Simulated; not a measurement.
Reactions of `[SiH3]S[SiH](Cl)Cl`.

Calculated with an electronic-structure code (gas phase, PBE0-D4/def2-TZVP geometries, no zero-point term in ΔE). CCSD(T)/CBS is the MP2 limit (def2-TZVPP, def2-QZVPP) plus CCSD(T) − MP2 in def2-TZVPP, frozen cores. This one scheme is used for every species. One conformer a species, not always the lowest.

Order these by ΔE at CCSD(T)/CBS, lowest first. (Best estimate.)
A. `[SiH3]S[SiH](Cl)Cl` → `S[SiH](Cl)Cl` + `[SiH2]`
B. `[SiH3]S[SiH](Cl)Cl` + `OC1=CS1` → `[SiH3]OC1=CS1` + `S[SiH](Cl)Cl`
C. `[SiH3]S[SiH](Cl)Cl` + `F[SiH](F)S` → `F[SiH](F)S[SiH](Cl)Cl` + `[SiH3]S`
D. `[SiH3]S[SiH](Cl)Cl` → `Cl[Si]Cl` + `[SiH3]S`
E. `[SiH3]S[SiH](Cl)Cl` + `C=C[SiH2]N` → `C=C[SiH2]N[SiH](Cl)Cl` + `[SiH3]S`
F. `[SiH3]S[SiH](Cl)Cl` + H₂ → `[SiH3]S[SiH2]Cl` + HCl
G. `[SiH3]S[SiH](Cl)Cl` + CH₃OH → `CO[SiH](Cl)Cl` + `[SiH3]S`

G (-11.4 kcal/mol), B (-7.0 kcal/mol), E (-3.2 kcal/mol), C (+1.7 kcal/mol), F (+18.6 kcal/mol), D (+51.6 kcal/mol), A (+71.7 kcal/mol).

Largest T1 diagnostic: 0.014, for `[SiH2]`.

Wall-clock times of runs on species here: PBE0-D4/def2-TZVP vibrational analysis (12 runs), 0.15 s to 5.3 min each. They ran on 2 to 4 threads of AMD EPYC 7R13 or Arm Neoverse V1 (where recorded), plus one NVIDIA H100 GPU for one of the runs. Some shared hosts and GPUs; development build.
